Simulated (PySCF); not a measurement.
Someone meant to run M06L/def2-SV(P) (PySCF) on Zr, triplet (core potentials on Zr).

The PySCF input:
```python
from pyscf import gto, scf, dft

mol = gto.Mole()
mol.atom = '''
    Zr    0.00000000    0.00000000    0.00000000
'''
mol.basis = 'def2-sv(p)'
mol.ecp = {'Zr': 'def2-sv(p)'}
mol.spin = 2
mol.verbose = 3
mol.build()

mf = dft.UKS(mol)
mf.xc = 'm06l'
mf.max_cycle = 4
mf.kernel()
mf.analyze()
```

What the program printed (banner, timings and long lists left out):

```
SCF not converged.
SCF energy = -46.8770661091867 after 4 cycles  <S^2> = 2.0288321  2S+1 = 3.0191602
**** MO energy ****
                             alpha | beta                alpha | beta
MO #1   energy= -2.03873337171111  | -1.99582708004467  occ= 1 | 1
MO #2   energy= -1.19379896475076  | -1.15100152973049  occ= 1 | 1
MO #3   energy= -1.19081954755127  | -1.14947766444444  occ= 1 | 1
MO #4   energy= -1.1855030483391   | -1.12193140140256  occ= 1 | 1
MO #5   energy= -0.139700743619808 | -0.128618660896888 occ= 1 | 1
MO #6   energy= -0.111744123669847 | -0.0668248551845048 occ= 1 | 0
MO #7   energy= -0.10989576201289  | -0.0616999626632928 occ= 1 | 0
MO #8   energy= -0.0860072512931169 | -0.0501450857925447 occ= 0 | 0
MO #9   energy= -0.0655853316054666 | -0.0418508201379268 occ= 0 | 0
MO #10  energy= -0.0612847854712715 | -0.0370925521274301 occ= 0 | 0
MO #11  energy= -0.0261097110066133 | -0.0225477769936864 occ= 0 | 0
MO #12  energy= -0.0248353847770347 | -0.0200285317836029 occ= 0 | 0
MO #13  energy= -0.0221870596567282 | -0.013790878499393 occ= 0 | 0
MO #14  energy= 0.097472589294731  | 0.0938960536174394 occ= 0 | 0
MO #15  energy= 0.194723808979511  | 0.209464658968154  occ= 0 | 0

Dipole moment(X, Y, Z, Debye): -0.00000, -0.00000, -0.00000
```

Task: Diagnose this run.

Result: max_cycle is too small for the SCF. The run doesn't converge: `SCF not converged.`. Mend: leave the default of 50.
```diff
 mf.xc = 'm06l'
-mf.max_cycle = 4
 mf.kernel()
```
The mended run converges to -46.88496 Eh.
